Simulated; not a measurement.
Calculated with an electronic-structure code (gas phase, PBE0-D4/def2-TZVP geometries, no zero-point term in ΔE). CCSD(T)/CBS adds triple-zeta CCSD(T) − MP2 to the extrapolated MP2 energy (def2 sets, frozen cores). This one scheme is used for every species. Functionals use def2-TZVPP. B3LYP here is the variant with VWN-RPA as its local correlation; programs differ in this. Each species was taken in one conformer, which may not be the lowest.

Reaction (ligand exchange at the Si–N bond): `[SiH3]NCBCl` + `O[Si]O` → `O[Si]O[SiH3]` + `NCBCl`

| level | ΔE (kJ/mol) | difference from CCSD(T)/CBS |
| --- | --- | --- |
| PBE-D4 | -55.4 | 4.9 |
| r2SCAN-D4 | -60.9 | -0.6 |
| PBE0-D4 | -57.4 | 2.9 |
| B3LYP-D4 | -62.9 | -2.6 |
| ωB97X-V | -59.6 | 0.7 |
| ωB97M-V | -59.4 | 0.9 |
| B2PLYP | -63.9 | -3.6 |
| PBE | -56.9 | 3.4 |
| r2SCAN | -61.5 | -1.2 |
| PBE0 | -58.7 | 1.6 |
| B3LYP | -65.0 | -4.7 |
| HF/def2-TZVPP | -73.2 | -12.9 |
| MP2/def2-TZVPP | -60.2 | 0.1 |
| SCS-MP2/def2-TZVPP | -62.6 | -2.3 |
| CCSD/def2-TZVPP | -62.1 | -1.8 |
| CCSD(T)/def2-TZVPP | -60.5 | -0.2 |
| HF/def2-QZVPP | -74.5 | -14.2 |
| MP2/def2-QZVPP | -60.5 | -0.2 |
| SCS-MP2/def2-QZVPP | -62.8 | -2.5 |
| HF/CBS(def2) | -74.7 | -14.4 |
| MP2/CBS(def2) | -59.9 | 0.4 |
| CCSD/CBS(def2) | -61.8 | -1.5 |
| CCSD(T)/CBS | -60.3 | 0 |

Largest T1 diagnostic among the species: 0.015.

In def2-TZVPP, CCSD(T) changes the Hartree–Fock value by +12.6 kJ/mol (the triples alone add +1.6 kJ/mol) and MP2 changes it by +13.0 kJ/mol.

CCSD(T)/CBS has its own doubt, a few kJ/mol and more with outer-core shells, so smaller differences from it don't rank the levels.

Wall-clock times of runs on species here (5 to 12 atoms): PBE-D4/def2-TZVPP single point (4 runs), 0.65 to 2.6 s each on 2 to 4 threads; wB97X-V/def2-TZVPP single point (4 runs), 1.8 to 8 s each on 2 to 4 threads; MP2/def2-QZVPP single point (2 runs), 16 to 19 s each on 2 to 4 threads; PBE0-D4/def2-TZVP vibrational analysis (3 runs), 16 s to 1.7 min each on 2 threads. They ran on various AMD EPYC, Arm Neoverse and Intel Xeon processors (where recorded). Some hosts were shared with other jobs. The program was a development build.
